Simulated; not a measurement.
The program was given this input:
Input:
```yaml
crystal:
  periodic: [false, false, false]
  atoms:
    - {symbol: C, position_ang: [-0.00000000, -0.00000000, -0.49321914]}
    - {symbol: N, position_ang: [0.00000000, 0.00000000, 0.64442884]}
    - {symbol: H, position_ang: [-0.00000000, -0.00000000, -1.55168705]}
basis:
  gaussian:
    orbitals: cc-pVDZ
magnetization: {spin_polarized: false}
correlation: {method: ccsd_t, electrons: all}
```

**Question.** What does this run give for the coupled-cluster correlation energy (without the perturbative part), number of basis functions, MP2 correlation energy?

**Answer.** 
```json
{
  "coupled-cluster correlation energy (without the perturbative part)": "-0.2945 Eh",
  "number_of_basis_functions": "33",
  "MP2 correlation energy": "-0.2852 Eh"
}
```
